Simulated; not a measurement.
Program: an electronic-structure code.

input.yaml

```yaml
crystal:
  lattice:
    - [6.82, 0.0, 0.0]
    - [-3.41, 5.906293, 0.0]
    - [0.0, 0.0, 14.9]
  atoms:
    - { symbol: Ti, position: [0.00743602, 0.01198971, 0.16880313] }
    - { symbol: S, position: [0.33255558, 0.18715102, 0.26598076] }
    - { symbol: S, position: [0.17422167, 0.34545473, 0.07539856] }
    - { symbol: Ti, position: [0.00757681, 0.5122455, 0.16880625] }
    - { symbol: S, position: [0.33250809, 0.66207701, 0.26598975] }
    - { symbol: S, position: [0.17559808, 0.84613641, 0.07486502] }
    - { symbol: Ti, position: [0.50758055, 0.0121618, 0.16288619] }
    - { symbol: S, position: [0.85757848, 0.18710773, 0.26597872] }
    - { symbol: S, position: [0.67352051, 0.34407239, 0.07486482] }
    - { symbol: Ti, position: [0.50765211, 0.51212826, 0.16880928] }
    - { symbol: S, position: [0.84088926, 0.67879046, 0.26207667] }
    - { symbol: S, position: [0.67353641, 0.84615043, 0.07486609] }
    - { symbol: Pd, position: [0.50755524, 0.01212205, 0.33577545] }
basis:
  ecutwfc: 420.0
kpoints:
  mp_grid: { grid: [4, 4, 1] }
hamiltonian:
  xc: pbesol
scf:
  occupations: { method: gaussian, width: 0.15 }
  lower_state_search: "off"
  max_iter: 53
neb:
  images: 0
  f_tol: 0.05
  initial_path: linear
  max_iterations: 8
  final_atoms:
    - { symbol: Ti, position: [0.00758055, 0.0121618, 0.16288619] }
    - { symbol: S, position: [0.35757848, 0.18710773, 0.26597872] }
    - { symbol: S, position: [0.17352051, 0.34407239, 0.07486482] }
    - { symbol: Ti, position: [0.00765211, 0.51212826, 0.16880928] }
    - { symbol: S, position: [0.34088926, 0.67879046, 0.26207667] }
    - { symbol: S, position: [0.17353641, 0.84615043, 0.07486609] }
    - { symbol: Ti, position: [0.50743602, 0.01198971, 0.16880313] }
    - { symbol: S, position: [0.83255558, 0.18715102, 0.26598076] }
    - { symbol: S, position: [0.67422167, 0.34545473, 0.07539856] }
    - { symbol: Ti, position: [0.50757681, 0.5122455, 0.16880625] }
    - { symbol: S, position: [0.83250809, 0.66207701, 0.26598975] }
    - { symbol: S, position: [0.67559808, 0.84613641, 0.07486502] }
    - { symbol: Pd, position: [1.00755524, 0.01212205, 0.33577545] }
  order_check: true
```

Command:

```bash
$ dft run input.yaml --threads 4 --pin off --max-ram 10240MiB --backend cpu --events-out ev --progress --plain --runs-dir out
```

Task: What does the program answer?

Result: The program refused the input.

```
Error: invalid value for `neb.images`: must be ≥ 1; got 0
```

Run time: the PBEsol path search behind this (13 atoms in its input) lasted 0.02 s of wall time on 4 threads of Arm Neoverse V2. The host was shared, and the program was a development build.
